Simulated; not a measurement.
Born–Oppenheimer molecular dynamics of C$_{4}$H$_{13}$Al (18 atoms, charge 0, multiplicity 1). It starts at the highest image of a converged band. Of that band: Neighbouring images differ by up to 1.5 eV, so the band resolves the path poorly. A vibrational analysis at the climbing image gives one clearly imaginary mode, 1281i cm⁻¹: a first-order saddle point.

Computed with an electronic-structure code, RKS PBE0-D4/6-31G*.

```yaml
ensemble: NVE (velocity Verlet)
time_step: 0.5 fs
steps_asked: 200
starting_velocities_drawn_for: 300 K
seed: 7910
```

First frame:

```xyz
18
Properties=species:S:1:pos:R:3
Al 0.055 -0.401 0.055
C 0.287 -0.088 2.183
H -0.167 -0.641 3.018
H 1.372 -0.158 2.334
C -0.183 1.371 2.275
H 0.051 1.805 3.256
H 0.297 2.010 1.523
H -1.265 1.457 2.128
C 1.832 -0.291 -0.764
H 1.818 -0.584 -1.820
H 2.230 0.731 -0.720
H 2.549 -0.942 -0.251
C -1.665 0.284 -0.590
H -2.485 -0.004 0.078
H -1.667 1.379 -0.655
H -1.909 -0.097 -1.588
H -0.230 -2.042 0.656
H -0.078 -1.343 1.425
```

Problem. How far do the bonds stretch over the last three quarters of this one trajectory? (Pairs bonded in most of those frames.)

Solution. 
| bond | mean (Å) | spread (Å) | shortest | longest |
| --- | --- | --- | --- | --- |
| Al1–C2 | 1.967 | 0.063 | 1.86 | 2.07 |
| Al1–C9 | 1.970 | 0.053 | 1.88 | 2.04 |
| Al1–C13 | 1.998 | 0.070 | 1.88 | 2.11 |
| C2–H3 | 1.100 | 0.016 | 1.07 | 1.13 |
| C2–H4 | 1.099 | 0.023 | 1.06 | 1.13 |
| C2–C5 | 1.545 | 0.019 | 1.51 | 1.58 |
| C5–H6 | 1.101 | 0.027 | 1.06 | 1.14 |
| C5–H7 | 1.101 | 0.021 | 1.06 | 1.14 |
| C5–H8 | 1.103 | 0.028 | 1.05 | 1.15 |
| C9–H10 | 1.100 | 0.030 | 1.05 | 1.14 |
| C9–H11 | 1.099 | 0.005 | 1.09 | 1.11 |
| C9–H12 | 1.099 | 0.014 | 1.08 | 1.13 |
| C13–H14 | 1.097 | 0.005 | 1.09 | 1.11 |
| C13–H15 | 1.099 | 0.007 | 1.09 | 1.11 |
| C13–H16 | 1.101 | 0.004 | 1.09 | 1.11 |
| H17–H18 | 0.744 | 0.006 | 0.74 | 0.75 |

Mean temperature of the second half: 606 K. The conserved energy stayed within 0.2 meV per atom of its start (net change 0.12 meV per atom), so the integration is sound. The kinetic energy rose, since the run started high on the potential surface and went downhill. It ends in pieces (C4H11Al + H2), so much of that is their flight and rotation, not heat. A run of 0.1 ps of so small a system gives no equilibrium averages. The orbitals stay closed-shell, which can raise the energy where a bond breaks towards radicals; this wasn't checked here.

Run time: 9.1 min on 2 threads of Arm Neoverse V2, with other jobs on the host, peak memory 0.25 GiB.
